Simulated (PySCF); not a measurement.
H4GeS2, singlet, geometry from GFN2-xTB; PySCF with CASSCF(8,6)/STO-3G.

This input is right and runs as meant.

Input for PySCF:
```python
from pyscf import gto, scf, mcscf
import numpy

mol = gto.M(
    atom='''
Ge   -0.61390247   -0.08153311    0.02470235
S     0.42409108    1.77348456    0.64700917
S     0.81915685   -1.60836734   -0.69703526
H    -1.38795751   -0.56275611    1.23166097
H    -1.57941244    0.16865621   -1.11225926
H     1.11726423    1.88045741   -0.48025280
H     1.60301782   -1.51917354    0.37079347
''',
    basis='sto-3g',
    verbose=4,
)

mf = scf.RHF(mol)
mf.kernel()
mc = mcscf.CASSCF(mf, 6, 8)
mc.fix_spin_(ss=0.0)
mc.kernel()
occ = numpy.linalg.eigvalsh(mc.fcisolver.make_rdm1(mc.ci, mc.ncas, mc.nelecas))[::-1]
ss = mc.fcisolver.spin_square(mc.ci, mc.ncas, mc.nelecas)[0]
print('natural occupations', occ.round(4), ' <S^2>', round(ss, 4))
```

It converges to -2840.51134 Eh.

Edit:
```diff
 mc.fix_spin_(ss=0.0)
+mc.max_cycle_macro = 1
 mc.kernel()
```

Q: What does the program do after this edit?

A: max_cycle_macro is too small. The run doesn't converge: `1-step CASSCF not converged,   1 macro ( 21 JK   4 micro) steps`.

Edit:
```diff
 mf.kernel()
-mc = mcscf.CASSCF(mf, 6, 8)
+mc = mcscf.CASSCF(mf, 6, 9)
 mc.fix_spin_(ss=0.0)
```

Q: Predict the outcome of the edited job.

A: The active electrons leave an odd number for the core. The run stops with an error: `AssertionError`.
